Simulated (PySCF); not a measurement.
CHAlClNO2, singlet, at a GFN2-xTB geometry (such geometries of metal compounds can be far from the true shape); PySCF with B3LYP/6-31G, COSMO(chloroform).

Here is a job for PySCF.
```python
from pyscf import gto, scf, dft, solvent

mol = gto.Mole()
mol.atom = '''
    Al   -0.09409286    0.34055471   -0.63625880
    Cl    1.80368623    0.05666303   -1.25189689
    N    -0.56981426   -0.29855112    0.96867905
    C    -0.83228721   -0.74346113    2.04267380
    O    -1.09554809   -1.17158035    3.08287231
    O    -1.21235056    1.12493823   -1.53382987
    H    -1.99384651    1.53327881   -1.87552416
'''
mol.basis = '6-31g'
mol.verbose = 4
mol.build()

mf = dft.RKS(mol)
mf.xc = 'b3lyp'
mf = mf.PCM()
mf.with_solvent.method = 'COSMO'
mf.with_solvent.eps = 4.7113
mf.kernel()
```

It wrote (shortened):

```
PySCF version 2.14.0

[INPUT] verbose = 4
[INPUT] num. atoms = 7
[INPUT] num. electrons = 60
[INPUT] charge = 0
[INPUT] spin (= nelec alpha-beta = 2S) = 0
[INPUT] symmetry False subgroup None
[INPUT] Mole.unit = angstrom
[INPUT] Symbol           X                Y                Z      unit          X                Y                Z       unit  Magmom
[INPUT]  1 Al    -0.094092860000   0.340554710000  -0.636258800000 AA   -0.177809735677   0.643555132331  -1.202354876344 Bohr   0.0
[INPUT]  2 Cl     1.803686230000   0.056663030000  -1.251896890000 AA    3.408472989349   0.107077608088  -2.365742258295 Bohr   0.0
[INPUT]  3 N     -0.569814260000  -0.298551120000   0.968679050000 AA   -1.076792893272  -0.564179850982   1.830538107104 Bohr   0.0
[INPUT]  4 C     -0.832287210000  -0.743461130000   2.042673800000 AA   -1.572794883878  -1.404937919960   3.860094043825 Bohr   0.0
[INPUT]  5 O     -1.095548090000  -1.171580350000   3.082872310000 AA   -2.070285846390  -2.213965994422   5.825784342905 Bohr   0.0
[INPUT]  6 O     -1.212350560000   1.124938230000  -1.533829870000 AA   -2.291010525363   2.125825161753  -2.898518375977 Bohr   0.0
[INPUT]  7 H     -1.993846510000   1.533278810000  -1.875524160000 AA   -3.767823838320   2.897477023499  -3.544227002405 Bohr   0.0

nuclear repulsion = 301.297868014852
number of shells = 36
number of NR pGTOs = 184
number of NR cGTOs = 64
basis = 6-31g
ecp = {}

******** <class 'pyscf.solvent._attach_solvent.PCMRKS'> ********
method = PCMRKS
initial guess = minao
damping factor = 0
level_shift factor = 0
DIIS = <class 'pyscf.scf.diis.CDIIS'>
diis_start_cycle = 1
diis_space = 8
diis_damp = 0
SCF conv_tol = 1e-09
SCF conv_tol_grad = None
SCF max_cycles = 50
direct_scf = True
direct_scf_tol = 1e-13
XC library pyscf.dft.libxc version 7.1.2
    S. Lehtola, C. Steigemann, M. J. T. Oliveira, and M. A. L. Marques,  SoftwareX 7, 1–5 (2018)
XC functionals = b3lyp
    P. J. Stephens, F. J. Devlin, C. F. Chabalowski, and M. J. Frisch,  J. Phys. Chem. 98, 11623 (1994)
radial grids:
    Treutler-Ahlrichs [JCP 102, 346 (1995); DOI:10.1063/1.469408] (M4) radial grids

becke partition: Becke, JCP 88, 2547 (1988); DOI:10.1063/1.454033
pruning grids: <function nwchem_prune>
grids dens level: 3
symmetrized grids: False
atomic radii adjust function: <function treutler_atomic_radii_adjust>
small_rho_cutoff = 0
******** <class 'pyscf.solvent.pcm.PCM'> (In testing) ********

WARN: PCM is an experimental feature. It is still in testing.
Features and APIs may be changed in the future.

lebedev_order = 29 (302 grids per sphere)
eps = 4.7113
frozen = False
Set gradient conv threshold to 3.16228e-05
Initial guess from minao.
tot grids = 104056
PCM E_diel = -0.0004281050791014
Solvent Energy = -0.0004281050791014
init E= -947.528899410336
  HOMO = -0.347602398992457  LUMO = -0.064010178971518  gap/eV = 7.71694
PCM E_diel = -0.0211693274459599
Solvent Energy = -0.0211693274459599
cycle= 1 E= -946.337539876084  delta_E= 1.19  |g|= 1.11  |ddm|= 3.16
  HOMO = -0.151630971778327  LUMO = -0.00570468393389989  gap/eV = 3.97086
PCM E_diel = -0.0188848035317507
Solvent Energy = -0.0188848035317507
cycle= 2 E= -945.712082708385  delta_E= 0.625  |g|= 2.09  |ddm|=  2.5
  HOMO = -0.279323123058084  LUMO = -0.022756681361344  gap/eV = 6.98153
PCM E_diel = -0.0139685569403982
Solvent Energy = -0.0139685569403982
cycle= 3 E= -946.560970597111  delta_E= -0.849  |g|= 0.342  |ddm|= 1.77
  HOMO = -0.301835479832603  LUMO = -0.0302352824369645  gap/eV = 7.39062
PCM E_diel = -0.00986844198379212
Solvent Energy = -0.00986844198379212
cycle= 4 E= -946.583786069173  delta_E= -0.0228  |g|= 0.131  |ddm|= 0.343
  HOMO = -0.301247989982686  LUMO = -0.0268482513374533  gap/eV = 7.46680
PCM E_diel = -0.0114416281000626
Solvent Energy = -0.0114416281000626
cycle= 5 E= -946.587040466041  delta_E= -0.00325  |g|= 0.0471  |ddm|= 0.136
  HOMO = -0.299266156087467  LUMO = -0.0267632952987185  gap/eV = 7.41518
PCM E_diel = -0.0109366273369332
Solvent Energy = -0.0109366273369332
cycle= 6 E= -946.587530879505  delta_E= -0.00049  |g|= 0.0104  |ddm|= 0.0481
  HOMO = -0.29909429904723  LUMO = -0.0265976063350568  gap/eV = 7.41501
PCM E_diel = -0.0109430983939277
Solvent Energy = -0.0109430983939277
cycle= 7 E= -946.587552502623  delta_E= -2.16e-05  |g|= 0.00228  |ddm|= 0.00952
  HOMO = -0.298931285265022  LUMO = -0.0265863082922519  gap/eV = 7.41088
PCM E_diel = -0.0109597009183138
Solvent Energy = -0.0109597009183138
cycle= 8 E= -946.587553613876  delta_E= -1.11e-06  |g|= 0.000434  |ddm|= 0.00231
  HOMO = -0.298992921426545  LUMO = -0.0265848254779144  gap/eV = 7.41260
PCM E_diel = -0.010959143693217
Solvent Energy = -0.010959143693217
cycle= 9 E= -946.587553667017  delta_E= -5.31e-08  |g|= 5.46e-05  |ddm|= 0.000584
  HOMO = -0.298991884022291  LUMO = -0.0265895877254205  gap/eV = 7.41244
PCM E_diel = -0.0109586146972098
Solvent Energy = -0.0109586146972098
cycle= 10 E= -946.587553667883  delta_E= -8.66e-10  |g|= 5.67e-06  |ddm|= 8.12e-05
  HOMO = -0.29899193210733  LUMO = -0.0265881831069603  gap/eV = 7.41248
PCM E_diel = -0.0109587585716204
Solvent Energy = -0.0109587585716204
Extra cycle  E= -946.587553667888  delta_E= -5e-12  |g|= 6.69e-06  |ddm|= 1.74e-05
converged SCF energy = -946.587553667888
```
